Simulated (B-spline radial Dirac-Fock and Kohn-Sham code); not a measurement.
**Scattering functions of Lr**

System: the free lawrencium atom, 1s2 2s2 2p6 3s2 3p6 3d10 4s2 4p6 4d10 4f14 5s2 5p6 5d10 5f14 6s2 6p6 7s2 7p1.

The run's input, task.json:

```json
{"items": [{
  "Z": 103,
  "q": 0,
  "cfg": [[1, 0, 2], [2, 0, 2], [2, 1, 6], [3, 0, 2], [3, 1, 6], [3, 2, 10], [4, 0, 2], [4, 1, 6], [4, 2, 10], [4, 3, 14], [5, 0, 2], [5, 1, 6], [5, 2, 10], [5, 3, 14], [6, 0, 2], [6, 1, 6], [7, 0, 2], [7, 1, 1]],
  "A": 266,
  "rrms": 5.9465,
  "do": ["scatter"],
  "s": [0.0, 0.05, 0.1, 0.15, 0.2, 0.25, 0.3, 0.35, 0.4, 0.45, 0.5, 0.6, 0.7, 0.8, 0.9, 1.0, 1.1, 1.2, 1.4, 1.6, 1.8, 2.0, 2.5, 3.0, 3.5, 4.0, 5.0, 6.0],
  "pz": [0, 0.1, 0.2, 0.3, 0.4, 0.5, 0.6, 0.8, 1.0, 1.2, 1.4, 1.6, 1.8, 2.0, 2.5, 3.0, 4.0, 5.0, 7.0, 10.0, 15.0, 20.0, 30.0, 40.0, 60.0, 100.0],
  "hv_scatter": [1000, 2000, 5000, 8047.8, 10000, 17479.3, 20000, 30000, 50000, 100000, 200000, 500000, 1000000]
}]}
```

Command: `python xray_run.py task.json out`

These are calculated numbers from a B-spline atomic structure program; the model is Dirac-Fock densities. f₀ is the Fourier transform of the spherical electron density, S the Waller-Hartree incoherent function, and s = sin θ/λ.

```tsv
s (Å⁻¹)	f₀	S
0	103.000	0.000
0.05	101.247	2.186
0.1	97.467	5.817
0.15	93.121	9.305
0.2	88.511	12.561
0.25	83.746	15.532
0.3	78.988	18.254
0.35	74.402	20.835
0.4	70.110	23.329
0.45	66.171	25.730
0.5	62.596	28.022
0.6	56.449	32.305
0.7	51.406	36.274
0.8	47.203	39.953
0.9	43.638	43.342
1	40.563	46.477
1.1	37.862	49.404
1.2	35.446	52.142
1.4	31.212	56.984
1.6	27.531	60.928
1.8	24.297	64.137
2	21.518	66.869
2.5	16.597	72.672
3	13.899	77.604
3.5	12.188	81.665
4	10.717	84.836
5	8.056	89.243
6	6.226	92.230
```

f₀ starts at the number of electrons, 103, and has fallen to half at s ≈ 0.70 Å⁻¹. The sum of ⟨r²⟩ over the electrons is 106.6 bohr². It fixes the forward electron scattering factor, f_e(0) = (a₀/3)Σ⟨r²⟩ = 18.802 Å.
